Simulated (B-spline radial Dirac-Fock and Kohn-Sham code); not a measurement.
Calculated with a radial atomic solver, using relaxed Dirac-Fock hole states (ΔSCF) with Breit and QED corrections and a finite nucleus. Free neutral atoms.

**Question.** Order these X-ray lines by photon energy, lowest first.
A. Es Lγ5
B. Cm Lβ2
C. Sr Kβ1
D. Am Lβ1
E. Am Lγ1
F. Pd Kβ1

**Answer.** C (15832.3 eV), B (18098.9 eV), D (18851.4 eV), E (22062.4 eV), F (23815.6 eV), A (23975.7 eV).
